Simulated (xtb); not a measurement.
xtb input (GFN2-xTB):

```bash
xtb mol.xyz --gfn 2 --sp --chrg 1 --uhf 2
```
mol.xyz:
```
4

H     -0.00000000    -0.00000000    -2.22228430
C     -0.00000000    -0.00000000    -1.14137802
C      0.00000000     0.00000000     0.08705893
C      0.00000000     0.00000000     1.42469980
```

Output:

```
           -------------------------------------------------
          |                Calculation Setup                |
           -------------------------------------------------

           -------------------------------------------------
          |                 G F N 2 - x T B                 |
           -------------------------------------------------

        Reference                      10.1021/acs.jctc.8b01176
      * Hamiltonian:
        H0-scaling (s, p, d)           1.850000    2.230000    2.230000
        zeta-weighting                 0.500000
      * Dispersion:
        s8                             2.700000
        a1                             0.520000
        a2                             5.000000
        s9                             5.000000
      * Repulsion:
        kExp                           1.500000    1.000000
        rExp                           1.000000
      * Coulomb:
        alpha                          2.000000
        third order                    shell-resolved
        anisotropic                    true
        a3                             3.000000
        a5                             4.000000
        cn-shift                       1.200000
        cn-exp                         4.000000
        max-rad                        5.000000

          ...................................................
          :                      SETUP                      :
          :.................................................:
          :  # basis functions                  13          :
          :  # atomic orbitals                  13          :
          :  # shells                            7          :
          :  # electrons                        12          :
          :  max. iterations                   250          :
          :  Hamiltonian                  GFN2-xTB          :
          :  restarted?                      false          :
          :  GBSA solvation                  false          :
          :  PC potential                    false          :
          :  electronic temp.          300.0000000     K    :
          :  accuracy                    1.0000000          :
          :  -> integral cutoff          0.2500000E+02      :
          :  -> integral neglect         0.1000000E-07      :
          :  -> SCF convergence          0.1000000E-05 Eh   :
          :  -> wf. convergence          0.1000000E-03 e    :
          :  Broyden damping             0.4000000          :
          :  net charge                          1          :
          :  unpaired electrons                  2          :
          ...................................................

 iter      E             dE          RMSdq      gap      omega  full diag
   1     -6.1740367 -0.617404E+01  0.131E+01    0.00       0.0  T
   2     -6.0703404  0.103696E+00  0.885E+00    0.00       1.0  T
   3     -5.0630329  0.100731E+01  0.112E+01    0.07       1.0  T
   4     -6.1629207 -0.109989E+01  0.410E+00    0.00       1.0  T
   5     -6.2041734 -0.412526E-01  0.158E+00    0.00       1.0  T
   6     -6.2087955 -0.462212E-02  0.108E+00    0.00       1.0  T
   7     -6.2108757 -0.208025E-02  0.104E-01    0.00       1.0  T
   8     -6.2108861 -0.103870E-04  0.277E-02    0.00       1.8  T
   9     -6.2108873 -0.114429E-05  0.733E-03    0.00       6.8  T
  10     -6.2108876 -0.370192E-06  0.298E-03    0.00      16.8  T
  11     -6.2108876 -0.576699E-08  0.882E-04    0.00      56.7  T
  12     -6.2108876  0.230901E-09  0.287E-04    0.00     174.0  T

   *** convergence criteria satisfied after 12 iterations ***

         #    Occupation            Energy/Eh            Energy/eV
      -------------------------------------------------------------
         1        2.0000           -0.9837617             -26.7695
         2        2.0000           -0.9429615             -25.6593
         3        2.0000           -0.8443613             -22.9762
         4        2.0000           -0.8256114             -22.4660
         5        2.0000           -0.8256114             -22.4660
         6        1.0000           -0.7664412             -20.8559
         7        0.5000           -0.7117142             -19.3667 (HOMO)
         8        0.5000           -0.7117142             -19.3667 (LUMO)
         9                         -0.4863707             -13.2348
        10                         -0.4863707             -13.2348
        11                         -0.2376903              -6.4679
        12                          0.0916954               2.4952
        13                          0.9811456              26.6983
      -------------------------------------------------------------
                  HL-Gap            0.0000000 Eh            0.0000 eV
             Fermi-level           -0.7537104 Eh          -20.5095 eV

 transition dipole moment (au) for excitation:           6           7
     X       Y       Z
   0.1766   0.2600  -0.0000  total (au/Debye):    0.314   0.799
 dE (eV)             :    1.489
 oscillator strength :  0.50967E-02

 SCC (total)                   0 d,  0 h,  0 min,  0.002 sec
 SCC setup                      ...        0 min,  0.000 sec (  3.692%)
 Dispersion                     ...        0 min,  0.000 sec (  1.178%)
 classical contributions        ...        0 min,  0.000 sec (  0.555%)
 integral evaluation            ...        0 min,  0.000 sec ( 12.107%)
 iterations                     ...        0 min,  0.001 sec ( 52.873%)
 molecular gradient             ...        0 min,  0.000 sec ( 16.414%)
 printout                       ...        0 min,  0.000 sec ( 12.766%)

         :::::::::::::::::::::::::::::::::::::::::::::::::::::
         ::                     SUMMARY                     ::
         :::::::::::::::::::::::::::::::::::::::::::::::::::::
         :: total energy              -6.052472634086 Eh    ::
         :: gradient norm              0.140070654673 Eh/a0 ::
         :: HOMO-LUMO gap              0.000000000000 eV    ::
         ::.................................................::
         :: SCC energy                -6.210887694018 Eh    ::
         :: -> isotropic ES            0.171560347216 Eh    ::
         :: -> anisotropic ES         -0.025963629411 Eh    ::
         :: -> anisotropic XC          0.014341861677 Eh    ::
         :: -> dispersion             -0.000960425072 Eh    ::
         :: repulsion energy           0.158415059932 Eh    ::
         :: add. restraining           0.000000000000 Eh    ::
         :: total charge               1.000000000000 e     ::
         :::::::::::::::::::::::::::::::::::::::::::::::::::::

           -------------------------------------------------
          |                Property Printout                |
           -------------------------------------------------

    * Orbital Energies and Occupations

         #    Occupation            Energy/Eh            Energy/eV
      -------------------------------------------------------------
         1        2.0000           -0.9837617             -26.7695
         2        2.0000           -0.9429615             -25.6593
         3        2.0000           -0.8443613             -22.9762
         4        2.0000           -0.8256114             -22.4660
         5        2.0000           -0.8256114             -22.4660
         6        1.0000           -0.7664412             -20.8559
         7        0.5000           -0.7117142             -19.3667 (HOMO)
         8        0.5000           -0.7117142             -19.3667 (LUMO)
         9                         -0.4863707             -13.2348
        10                         -0.4863707             -13.2348
        11                         -0.2376903              -6.4679
        12                          0.0916954               2.4952
Note: The following floating-point exceptions are signalling: IEEE_DENORMAL
normal termination of xtb
        13                          0.9811456              26.6983
      -------------------------------------------------------------
                  HL-Gap            0.0000000 Eh            0.0000 eV
             Fermi-level           -0.7537104 Eh          -20.5095 eV

     #   Z          covCN         q      C6AA      α(0)
     1   1 H        0.926     0.321     0.651     1.262
     2   6 C        1.908     0.170    27.024     8.396
     3   6 C        1.961     0.198    26.378     8.294
     4   6 C        0.982     0.311    27.844     8.864

 Mol. C6AA /au·bohr⁶  :        269.491611
 Mol. C8AA /au·bohr⁸  :       7525.898810
 Mol. α(0) /au        :         26.814803

Wiberg/Mayer (AO) data.
largest (>0.10) Wiberg bond orders for each atom

 ---------------------------------------------------------------------------
     #   Z sym  total        # sym  WBO       # sym  WBO       # sym  WBO
 ---------------------------------------------------------------------------
     1   1 H    0.897 --     2 C    0.858
     2   6 C    3.302 --     3 C    2.104     1 H    0.858     4 C    0.339
     3   6 C    3.968 --     2 C    2.104     4 C    1.857
     4   6 C    2.229 --     3 C    1.857     2 C    0.339
 ---------------------------------------------------------------------------

Topologies differ in total number of bonds
Writing topology from bond orders to xtbtopo.mol

molecular dipole:
                 x           y           z       tot (Debye)
 q only:        0.000       0.000      -0.842
   full:        0.000      -0.000      -0.629       1.599
molecular quadrupole (traceless):
                xx          xy          yy          xz          yz          zz
 q only:       -4.352       0.000      -4.352       0.000       0.000       8.705
  q+dip:       -6.722       0.000      -6.722       0.000      -0.000      13.443
   full:       -5.013      -0.000      -5.013      -0.000      -0.000      10.026

           -------------------------------------------------
          | TOTAL ENERGY               -6.052472634086 Eh   |
          | GRADIENT NORM               0.140070654673 Eh/α |
          | HOMO-LUMO GAP               0.000000000000 eV   |
           -------------------------------------------------

------------------------------------------------------------------------
------------------------------------------------------------------------
 total:
 SCF:
```
